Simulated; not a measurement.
`C=[CH][AlH][SiH2]Cl` + `CN[SiH2]Cl` → `CN([SiH2]Cl)[SiH2]Cl` + `C=[CH][AlH2]`  (cleavage of the Si–Al bond)

Program: an electronic-structure code. Geometries: PBE0-D4/def2-TZVP. ΔE: electronic, gas phase. CCSD(T)/CBS is the MP2 limit (def2-TZVPP, def2-QZVPP) plus CCSD(T) − MP2 in def2-TZVPP, frozen cores. Each species was taken in one conformer, which may not be the lowest.

```tsv
level	ΔE (kJ/mol)
CCSD(T)/def2-TZVPP	-64.1
HF/def2-QZVPP	-67.6
MP2/def2-QZVPP	-74.7
SCS-MP2/def2-QZVPP	-73.0
```

**Question.** What does CCSD(T)/CBS give? (Best estimate.)

**Answer.** Computed: -63.3 kJ/mol. The listed levels differ from it by -0.8, -4.3, -11.4, -9.7 kJ/mol.

Largest T1 diagnostic among the species: 0.011.

From PBE to PBE0 (25 % exact exchange), in def2-TZVPP and without D4, ΔE moves by −6.6 kJ/mol. The D4 term adds −9.1 kJ/mol with B3LYP and −4.8 kJ/mol with PBE0; it sums over pairs of atoms, weighted by their polarisabilities, and B3LYP, whose exchange is more repulsive, gets the larger term.

B3LYP here is the variant with VWN-RPA as its local correlation; programs differ in this.

CCSD(T)/CBS has its own doubt, a few kJ/mol and more with outer-core shells, so smaller differences from it don't rank the levels.

Wall times of runs on species here: PBE0-D4/def2-TZVP vibrational analysis (2 runs), 1.8 to 2.5 min each. They ran on 2 threads (processor not recorded). Development build of the program.
